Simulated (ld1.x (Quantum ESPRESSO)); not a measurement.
**lawrencium: TM pseudisation with LDA (PZ), fully relativistic reference atom.**

ld1.x (Quantum ESPRESSO) 7.5 input, shortened:

```
&input
   title='Lr', zed=103., rel=2, dft='PZ', iswitch=3,
   config='[Rn] 5f14 6d0 7s1.5 7p1.5', rel_dist='average'
 /
 &inputp
   pseudotype=2, tm=.true., lloc=0,
   nlcc=.true., new_core_ps=.true., rcore=0.70
 /
4
7P  2  1   1.50   0.00  4.20  4.20  0.0
6D  3  2   0.00   0.00  2.00  2.00  0.0
5F  4  3  14.00   0.00  1.15  1.15  0.0
7S  1  0   1.50   0.00  2.65  2.65  0.0
 &test
   configts(1)='5f14 6d0 7s1.5 7p1.5'
 /
```

Open shells are filled in proportion to 2j + 1 (rel_dist='average').

Poles of the logarithmic derivatives, all-electron (AE) and pseudo (PS). s: poles at -0.3, 2.3 (AE) and -0.3, 2.1, 4.8 (PS) Ry. p1/2: poles at 0.2, 3.0 (AE) and 0.2, 2.6 (PS) Ry. p3/2: poles at -2.1, 0.6, 3.6 (AE) and 0.6, 2.7 (PS) Ry. d3/2: poles at -0.2, 1.7 (AE) and -0.2, 1.8 (PS) Ry. d5/2: poles at -0.1, 1.9 (AE) and -0.1, 2.0 (PS) Ry. f5/2: poles at 1.3, 3.8 (AE) and 1.6, 4.9 (PS) Ry. f7/2: poles at 1.3, 3.8 (AE) and 1.6, 4.9 (PS) Ry. Test radius 4.52 bohr.

* Cutoffs needed: 200 Ry and 300 Ry (the cutoffs (Ry, on a coarse ladder) from which the occupation-weighted sum of valence levels, in a spherical-Bessel basis at the reference potential, stays within 10 and 1 mRy of its value at 400 Ry)
* Ghost test: no extra level below or beside the all-electron valence levels (p1/2, p3/2, d3/2, d5/2, f5/2, f7/2, s tested) (spherical-Bessel basis up to 400 Ry, 20 bohr box)
* Largest excitation error: -921 meV (all-electron minus pseudo) for 5f13 6d1 7s2 7p0, out of 7 test configurations

The run behind this took 3.5 s of wall time on one thread (processor not recorded).
